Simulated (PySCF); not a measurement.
From one molecule to another.

First species: C6H6F2S.
Bonds: F1–C2, C2–F3, C2–C4, C4–C5 (double), C5–C6, C6–S7 (double), C6–C8, C8–C9, C4–C9. Hydrogens: H10 on C2; H11 on C5; H12, H13 on C8; H14, H15 on C9.

Second species: C5H9N3.
Structure used (GFN2-xTB), in Å, numbered top down from 1:
```
atom  x, y, z in Å
C1     2.1184   -0.2574    0.4478
C2     1.2639   -0.0811   -0.8092
C3     0.0370    0.7017   -0.5187
N4    -0.1100    1.9837   -0.6969
N5    -1.3429    2.3294   -0.2928
C6    -1.9349    1.2551    0.1270
N7    -1.1121    0.1755    0.0123
C8    -1.3961   -1.1859    0.3604
H9     1.5730   -0.7917    1.2229
H10    3.0180   -0.8199    0.2116
H11    2.4063    0.7153    0.8376
H12    0.9935   -1.0591   -1.2161
H13    1.8343    0.4660   -1.5597
H14   -2.9322    1.2026    0.5127
H15   -0.8285   -1.4872    1.2438
H16   -2.4592   -1.2858    0.5738
H17   -1.1353   -1.8490   -0.4664
```

Levels: CAM-B3LYP/def2-SVPD for dipole moment, HOMO energy, LUMO energy, HOMO–LUMO gap, static isotropic polarisability and electronic spatial extent ⟨r²⟩ about the centre of nuclear charge; TDDFT CAM-B3LYP/def2-SVPD for lowest singlet excitation; TDA CAM-B3LYP/def2-SVPD for lowest triplet excitation (Tamm–Dancoff); GFN2-xTB for rotational constant A and rotational constant C. Geometries: GFN2-xTB. Each structure is a single optimised conformer of the isolated species, non-relativistic unless stated; the electronic structure was computed with PySCF and density fitting.

Dipoles, sizes and rotational constants follow the conformer. The torsions of the flexible species, by atom-mapped SMILES:
- `[F:1][CH:2]([F:3])[C:4]1=[CH:5][C:6](=[S:7])[CH2:8][CH2:9]1`: F1–C2–C4–C5 -124°
- `[CH3:1][CH2:2][c:3]1[n:4][n:5][cH:6][n:7]1[CH3:8]`: C1–C2–C3–N4 96°

Values for the first species:

| Item | Value |
| --- | --- |
| Dipole moment | 1.42 D |
| HOMO energy | -7.87 eV |
| LUMO energy | -1.75 eV |
| HOMO–LUMO gap | 6.12 eV |
| Lowest singlet excitation | 2.27 eV |
| Lowest triplet excitation (Tamm–Dancoff) | 1.86 eV |
| Static isotropic polarisability | 98.1 au |
| Electronic spatial extent ⟨r²⟩ about the centre of nuclear charge | 1717 bohr² |
| Rotational constant A | 3.664 GHz |
| Rotational constant C | 0.619 GHz |

(1) Estimate the same properties for the second species, and the change in each.

## Answers

(1) 
| property | first | second | second less first |
| --- | --- | --- | --- |
| dipole moment | 1.42 D | 6.19 D | +4.77 D |
| HOMO energy | -7.87 eV | -8.44 eV | -0.57 eV |
| LUMO energy | -1.75 eV | 0.84 eV | +2.59 eV |
| HOMO–LUMO gap | 6.12 eV | 9.28 eV | +3.16 eV |
| lowest singlet excitation | 2.27 eV | 6.01 eV | +3.74 eV |
| lowest triplet excitation (Tamm–Dancoff) | 1.86 eV | 5.00 eV | +3.14 eV |
| static isotropic polarisability | 98.1 au | 76.7 au | -21.4 au |
| electronic spatial extent ⟨r²⟩ about the centre of nuclear charge | 1717 bohr² | 935 bohr² | -782 bohr² |
| rotational constant A | 3.664 GHz | 3.278 GHz | -0.386 GHz |
| rotational constant C | 0.619 GHz | 1.357 GHz | +0.738 GHz |

On the first: The polarisability is 14.53 Å³ as a volume (1 au = 0.148185 Å³), or 1.29 au for each of the 76 electrons. 1 of the 8 computed singlets lies in the visible range (750 to 380 nm, 1.65 to 3.26 eV), with an oscillator strength of 0.000.

On the second: The polarisability is 11.37 Å³ as a volume (1 au = 0.148185 Å³), or 1.28 au for each of the 60 electrons. The vertical singlet–triplet gap S1 − T1 is 1.01 eV (TDDFT singlet less Tamm–Dancoff triplet; S1: HOMO→LUMO+1, weight 0.62; T1: HOMO−1→LUMO+1, weight 0.56). GFN2-xTB frequencies show an imaginary mode (27i cm⁻¹), so this geometry is no minimum at that level.

Cost: of two timed runs behind this (TDDFT CAM-B3LYP/def2-SVPD; inputs of 15 to 17 atoms), the shorter took 71 s of wall time and the longer 93 s, on one thread of Arm Neoverse N1 or Intel Xeon. The hosts were shared with other jobs, which can slow a run.
